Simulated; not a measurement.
Species: As. Configuration: [Ar] 3d10 4s1 4p3 4d1 (not the ground configuration). Calculated with a radial shooting solver on a logarithmic mesh with Libxc functionals: Dirac Kohn-Sham, BLYP, spin-unpolarised, spherical densities, point nucleus; open shells fill j = l - 1/2 first.

Radial electron density D(r) = 4 pi r^2 rho(r):

r (bohr)  D(r) (e/bohr)
0.008543          14.15
0.01167           21.11
0.01594           29.25
0.02196           36.90
0.03              40.74
0.04098           39.08
0.05598           34.40
0.07648           33.95
0.1053            41.75
0.1439            47.66
0.1966            39.57
0.2686            26.45
0.3698            26.53
0.5053            30.76
0.6903            22.66
0.943             10.21
1.299             4.071
1.774             2.621
2.424             1.640
3.311            0.6692
4.56             0.2110
6.23             0.1156
8.511           0.08757
11.63           0.04848
16.01           0.01473
21.87          0.002161
29.88         0.0001196

D(r) has 3 maxima, at r = 0.0320, 0.143, 0.493 bohr, and minima at 0.0673, 0.310 bohr, inside which lie 2.10, 10.96 electrons.

The run behind this took 0.19 s of wall time on one thread (processor not recorded).
